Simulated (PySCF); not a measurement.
How the method moves the HOMO and LUMO of `O=C1[SiH2]CC=C1Cl`

Compound: C₄H₅ClOSi.
Cartesian coordinates in Å at the PBE0-D3(BJ)/def2-SVP level; atoms count from 1:
```
atom  x, y, z in Å
O1     2.293   -1.192   -0.793
C2     1.279   -0.648   -0.433
Si3   -0.427   -1.393    0.114
C4    -1.218    0.315    0.362
C5    -0.105    1.285    0.075
C6     1.103    0.830   -0.315
Cl7    2.441    1.842   -0.683
H8    -0.304   -2.175    1.377
H9    -1.067   -2.220   -0.948
H10   -1.611    0.467    1.381
H11   -2.067    0.496   -0.319
H12   -0.276    2.362    0.178
```

Basis pcSseg-1 throughout (PySCF), one geometry. Geometry: PBE0-D3(BJ)/def2-SVP; no solvent, vibrations or thermal averaging.

Q: How do the orbital energies, the gap and the dipole change with the method?

A: 
```tsv
method	kind	HOMO (eV)	LUMO (eV)	gap (eV)	μ (D)	SCF cycles
BLYP	GGA	-5.43	-2.88	2.55	4.13	17
PBE	GGA	-5.57	-3.07	2.50	4.14	17
B97-D	GGA	-5.58	-2.97	2.61	4.23	17
LDA	LDA	-5.74	-3.31	2.43	4.29	16
KT2	GGA	-5.76	-3.03	2.73	4.19	18
B3LYP	global hybrid	-6.80	-2.31	4.49	4.41	15
mPW1PW91	global hybrid	-7.10	-2.16	4.95	4.50	14
wB97X-D	range-separated hybrid	-8.95	-0.37	8.58	4.61	15
```

The HOMO spans 3.52 eV, from BLYP down to wB97X-D, and the gap runs from 2.43 eV (LDA) to 8.58 eV (wB97X-D). Over the methods BLYP (0 %), PBE (0 %), B97-D (0 %), LDA (0 %), KT2 (0 %), B3LYP (20 %), mPW1PW91 (25 %), a straight line through the gap against the share of exact exchange rises by 0.96 eV for each 10 % (correlation coefficient 0.996). The dipole ranges from 4.13 D (BLYP) to 4.61 D (wB97X-D). This basis has no diffuse functions.

Run times: 8 timed runs behind this (inputs of 12 atoms) needed 15 to 25 s of wall time each (median 23 s), on one thread of Arm Neoverse V1. For example: mPW1PW91/pcSseg-1 NMR shielding, 15 s; B3LYP/pcSseg-1 NMR shielding, 15 s; wB97X-D/pcSseg-1 NMR shielding, 21 s; PBE/pcSseg-1 NMR shielding, 24 s; BLYP/pcSseg-1 NMR shielding, 24 s; KT2/pcSseg-1 NMR shielding, 25 s. Each time covers all that its run computed. The hosts were shared with other jobs.
